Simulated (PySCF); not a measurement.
Species: Ga(py)Me3, C8H14GaN.
Bonds: Ga1–N2, Ga1–C13, Ga1–C17, Ga1–C21, N2–C3, N2–C7, C3–C4, C4–C5, C5–C6, C6–C7. Hydrogens: H8 on C3; H9 on C4; H10 on C5; H11 on C6; H12 on C7; H14, H15, H16 on C13; H18, H19, H20 on C17; H22, H23, H24 on C21.

Method: PBE0-D3(BJ)/def2-SVP geometry optimisation, gas phase (PySCF 2.14.0); density fitting, grid level 1; the optimiser is geomeTRIC in internal coordinates, started from a GFN2-xTB structure with every atom displaced at random (about 0.03 Å).

Step 0: E = -62359.3788 eV
```
atom  x, y, z in Å  |  force x, y, z in eV/Å
Ga1     0.0933   -0.1149   -1.4881   -2.779   1.407  -0.629
N2      0.0230   -0.0639    0.6347    0.096  -0.257  -1.610
C3      0.9760    0.4797    1.3040    6.536   2.589   1.109
C4      1.1134    0.5974    2.6991   -6.059  -2.392  -0.850
C5     -0.1042    0.0964    3.3613    3.030   1.586   2.015
C6     -1.1508   -0.4224    2.6586   -0.697  -0.676   0.404
C7     -0.9977   -0.5038    1.2891   -2.732  -0.959   0.335
H8      1.9189    0.8561    0.7247   -1.854  -0.635   0.524
H9      1.8398    1.0478    3.2945    1.772   0.832   0.542
H10    -0.1554    0.1711    4.4997    0.015  -0.145  -1.432
H11    -2.0484   -0.8223    3.1844    0.551   0.332  -0.548
H12    -1.7885   -0.9131    0.6838   -0.500  -0.385  -0.356
C13     1.9450   -0.0132   -1.9436    1.877  -1.436   2.173
H14     2.5299   -0.7701   -1.2952   -0.701   0.683  -0.832
H15     2.5037    0.8948   -1.7728   -0.029   0.988   0.230
H16     2.1894   -0.2763   -2.9405    0.048  -0.552  -1.571
C17    -0.9804    1.7498   -1.7139   -2.069  -3.011   1.064
H18    -1.1610    1.9806   -2.7468    0.029   0.233  -1.026
H19    -0.4574    2.5370   -1.2535    0.962   1.512   0.795
H20    -2.0559    1.7022   -1.2363    1.837  -0.007  -0.640
C21    -1.0028   -1.7810   -1.9174    3.607   0.792  -0.287
H22    -2.0161   -1.7853   -1.7841   -3.242   0.291   0.533
H23    -0.5701   -2.5765   -1.3342    0.242  -0.822   0.584
H24    -0.8013   -2.0706   -2.9475    0.060   0.032  -0.524
```

Step 1: E = -62359.8491 eV
```
atom  x, y, z in Å  |  force x, y, z in eV/Å
Ga1     0.0604   -0.0729   -1.4956   -0.867   0.540  -0.212
N2      0.0125   -0.0524    0.6398   -0.016  -0.361  -2.614
C3      1.0612    0.5283    1.2222   -2.687  -1.272   1.995
C4      0.8741    0.5528    2.5955    3.918   2.125   3.059
C5     -0.1133    0.1115    3.4793   -0.025  -0.198  -3.421
C6     -1.1035   -0.4447    2.6900   -2.044  -0.951   0.965
C7     -1.0496   -0.5246    1.2969    0.973   0.505   0.475
H8      1.9399    0.8951    0.6827   -0.287  -0.089  -0.064
H9      1.6940    1.0020    3.1554    0.556   0.306  -0.070
H10    -0.0924    0.2011    4.5671    0.033   0.003  -0.198
H11    -1.9849   -0.8533    3.1804   -0.345  -0.175  -0.061
H12    -1.8589   -0.9750    0.7091    0.207   0.084   0.038
C13     1.9811   -0.0101   -1.9349    0.773  -0.369   0.325
H14     2.5419   -0.7522   -1.3305   -0.063   0.001  -0.087
H15     2.4949    0.9503   -1.7547   -0.214   0.100  -0.060
H16     2.1914   -0.2854   -2.9820   -0.165   0.054  -0.023
C17    -0.9387    1.6637   -1.6971   -0.001  -0.272   0.000
H18    -1.1090    1.8999   -2.7604    0.111   0.114   0.014
H19    -0.3919    2.4932   -1.2201   -0.023   0.087  -0.115
H20    -1.9363    1.6032   -1.2326   -0.016   0.001   0.065
C21    -0.9853   -1.7199   -1.8886    0.546  -0.264   0.016
H22    -2.0713   -1.6641   -1.7306   -0.042   0.068   0.012
H23    -0.5732   -2.5534   -1.2897   -0.176  -0.032  -0.034
H24    -0.8011   -1.9936   -2.9416   -0.146  -0.007  -0.005
```

Problem. Estimate the geometry and energy of step 2. (The exact step hangs on the optimiser's Hessian estimate; all steps are aligned on step 1, rigid shifts and turns removed.)

Solution. E = -62360.4011 eV, largest force 2.121 eV/Å
```
atom  x, y, z in Å  |  force x, y, z in eV/Å
Ga1     0.0285   -0.0537   -1.4971    0.484  -0.065  -0.037
N2     -0.0173   -0.0572    0.6473    0.093  -0.029   0.515
C3      1.0046    0.5107    1.3406   -1.192  -0.610  -0.962
C4      1.0434    0.6522    2.7087    0.563   0.046  -0.628
C5     -0.0585    0.1242    3.3138   -1.505  -0.639   1.351
C6     -1.1542   -0.4826    2.6733    0.822   0.422  -1.182
C7     -1.1096   -0.5548    1.2719    1.095   0.530   0.744
H8      1.8030    0.8459    0.7357    1.081   0.462  -0.949
H9      1.9123    1.1072    3.2466   -0.835  -0.370  -0.444
H10    -0.0780    0.1801    4.3774   -0.247  -0.035   1.198
H11    -2.0098   -0.8787    3.2036   -0.143  -0.065   0.368
H12    -1.9088   -1.0096    0.6626    0.371   0.200   0.069
C13     1.9931   -0.0135   -1.9007   -0.029   0.326  -0.582
H14     2.5405   -0.7466   -1.3141    0.303  -0.407   0.339
H15     2.4669    0.9781   -1.7133   -0.214  -0.314  -0.158
H16     2.1860   -0.2885   -2.9718   -0.166   0.272   0.562
C17    -0.9395    1.6257   -1.7035    1.005   1.144  -0.663
H18    -1.0877    1.8673   -2.7825    0.090   0.024   0.434
H19    -0.3930    2.4818   -1.2182   -0.370  -0.487  -0.411
H20    -1.9088    1.5593   -1.2575   -1.138  -0.004   0.496
C21    -0.9793   -1.7034   -1.8911   -0.583  -0.596   0.178
H22    -2.0997   -1.6132   -1.7334    0.996  -0.129  -0.183
H23    -0.5936   -2.5606   -1.2851   -0.288   0.307  -0.264
H24    -0.7981   -1.9705   -2.9531   -0.193   0.017   0.211
```

The energy changes by -0.5520 eV. The first-order estimate −F·Δx gives -2.5135 eV and the mean of the old and new forces, exact on a quadratic surface, -0.5773 eV. The step makes an angle of 55° with the force vector and moves no atom by more than 0.259 Å.

What follows is the cost of the whole optimisation. Time: 9.2 min wall; peak memory 1.5 GiB. Hardware: an Arm Neoverse V1 with one thread, no GPU (shared host).
